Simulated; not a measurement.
CH₆AlBO, SMILES `OB[CH2][AlH2]`, charge 0, multiplicity 1.

(1) Give a relaxed structure at PBE0-D4/def2-TZVP (the Gaussian-basis code of the program). (Best estimate.)

Answers

(1) Computed: 
Z-matrix (Å, degrees):
```
C
B 1 1.538
Al 1 1.960 2 109.3
H 1 1.096 2 111.3 3 -115.4
H 1 1.094 2 113.3 3 118.7
O 2 1.366 1 119.2 3 -89.5
H 2 1.206 1 122.1 3 87.3
H 3 1.588 1 120.1 2 -67.9
H 3 1.587 1 120.1 2 113.0
H 6 0.959 2 112.9 1 178.5
```
This is one stationary point; other conformers may exist.

Wall time of a run on this molecule: PBE0-D4/def2-TZVP vibrational analysis, 2.6 min. It ran on 2 threads of Arm Neoverse V1. Shared host; development build.
